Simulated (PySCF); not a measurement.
**How exact exchange moves a shielding**

Molecule: SMILES [NH3+][AlH-]([Br])[Br], AlBr2H4N.

Mapped SMILES: `[NH3+:1][AlH-:2]([Br:3])[Br:4]` (H(Xn): hydrogen on atom n).

GIAO shieldings (ppm, equivalent atoms averaged) in PySCF 2.14 on the PBE0-D3(BJ)/def2-SVP geometry, basis pcSseg-2, gas phase, non-relativistic:

| functional | exact exchange (%) | σ(Al2) | σ(Br3/Br4) |
| --- | --- | --- | --- |
| BLYP | 0 | 403.3 | 2607.7 |
| BP86 | 0 | 409.3 | 2620.3 |
| PBE | 0 | 408.8 | 2618.2 |
| B3LYP | 20 | 416.4 | 2659.6 |
| PBE0 | 25 | 425.5 | 2682.9 |
| BHandHLYP | 50 | 435.2 | 2722.2 |
| HF | 100 | 469.9 | 2811.0 |

Question: Fit each shielding as a line in the percentage of exact exchange.

Answer: σ(Al2) = 406.8 + 0.62 x (rms 2.6 ppm); σ(Br3/Br4) = 2619.7 + 1.97 x (rms 7.5 ppm). The functionals also differ in their semilocal parts, which the line can't hold; Hartree–Fock has no correlation at all.

Question: What does the line predict for mPW1PW91 (25 %), and what does the run give?

Answer: σ(Al2): 422.3 predicted, 426.1 computed; σ(Br3/Br4): 2668.9 predicted, 2685.1 computed ppm.

Cost: 8 timed runs behind this (inputs of 8 atoms) took 33 to 47 s of wall time each (median 38 s), on one thread of Arm Neoverse V2. Among them: BHandHLYP/pcSseg-2 NMR shielding, 33 s; B3LYP/pcSseg-2 NMR shielding, 47 s. The times give a sense of scale, and aren't a controlled comparison. The hosts were shared with other jobs.
